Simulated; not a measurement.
System: C$_{5}$H$_{8}$, net charge 0, singlet state. SMILES: C=C/C=C\C
Coordinates optimised at B3LYP-D3(BJ)/def2-TZVP:
```
C
C 1 1.3390
H 2 1.0858 1 117.29
H 1 1.0862 2 117.83 3 0.00
C 1 1.4510 4 115.37 2 180.00
C 5 1.3352 1 123.78 4 0.00
H 6 1.0816 5 121.69 1 -180.00
H 6 1.0840 7 116.95 5 -180.00
H 5 1.0844 6 118.57 7 0.00
C 2 1.4949 3 115.19 1 180.00
H 10 1.0884 2 113.08 3 180.00
H 10 1.0941 11 107.94 9 122.64
H 10 1.0941 11 107.94 12 114.72
```

Property: vertical triplet-singlet gap (E(triplet) - E(singlet); each state is the SCF solution reached for its spin; for the triplet the Hartree-Fock reference is unstable and T1 is 0.017; for the singlet the Hartree-Fock reference is unstable and T1 is 0.011), in eV. Valence correlation only, unless marked. UHF or UKS for open shells. Spin-orbit coupling is left out. Non-relativistic. 

| level | program | vertical triplet-singlet gap (eV) |
|---|---|---|
| SVWN5/def2-TZVPD | unnamed code | 3.35 |
| PBE/def2-TZVPD | unnamed code | 3.17 |
| PBE0/def2-TZVPD | unnamed code | 3.15 |
| BHLYP/def2-TZVPD | unnamed code | 3.18 |
| wB97M-V/def2-TZVPD | unnamed code | 3.45 |
| wB97X-V/def2-TZVPD | unnamed code | 3.42 |
| RI-MP2/aug-cc-pVTZ | unnamed code | 4.04 |
| CCSD/aug-cc-pVDZ | unnamed code | 3.39 |
| CCSD(T)/aug-cc-pVDZ | unnamed code | 3.42 |
